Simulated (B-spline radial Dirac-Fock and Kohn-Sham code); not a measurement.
**Kohn-Sham estimates against Dirac-Fock for the levels of Ds³⁵⁺**

System: darmstadtium as Ds³⁵⁺, 1s2 2s2 2p6 3s2 3p6 3d10 4s2 4p6 4d10 4f14 5s2 5p6 5d7 (predicted ground configuration).

The density-functional columns are spherical, spin-unpolarised Dirac-Kohn-Sham results without Breit or QED terms: −ε is minus the orbital energy of the initial state and ΔSCF the difference of two total energies. The reference in the last column comes from Dirac-Fock ΔSCF + Breit + QED. All numbers are from an atomic code on a B-spline grid, in eV; a selection of levels is shown. For the 1s level of heavy atoms much of the gap between ΔSCF and the reference is the Breit and QED part, -1415.0 eV here; for other levels the error of the functional can be larger.

```csv
level,LDA −ε,LDA ΔSCF,Dirac-Fock
K (1s),183174.7,184267.2,182818.8
L1 (2s),37766.9,37997.8,37953.0
L2 (2p1/2),36819.7,37129.0,36878.3
L3 (2p3/2),27046.0,27254.7,27223.1
M1 (3s),10866.8,10947.6,11022.0
M2 (3p1/2),10401.1,10489.1,10518.2
M3 (3p3/2),8044.2,8115.7,8173.1
M5 (3d5/2),6894.3,6973.8,7001.5
N1 (4s),3822.9,3864.8,3923.2
N2 (4p1/2),3596.1,3638.7,3681.1
N3 (4p3/2),2920.0,2957.4,3003.9
N5 (4d5/2),2451.9,2489.0,2517.9
N6 (4f5/2),1987.7,2027.7,2029.9
N7 (4f7/2),1954.3,1993.7,1997.4
O1 (5s),1703.1,1727.7,1741.5
O2 (5p1/2),1599.6,1624.0,1627.7
O3 (5p3/2),1382.8,1404.5,1412.7
"O4,5 (5d)",1203.9,1224.8,1222.4
```

Values without a named source are computed, but for edge energies of neutral atoms, which are taken from tables.
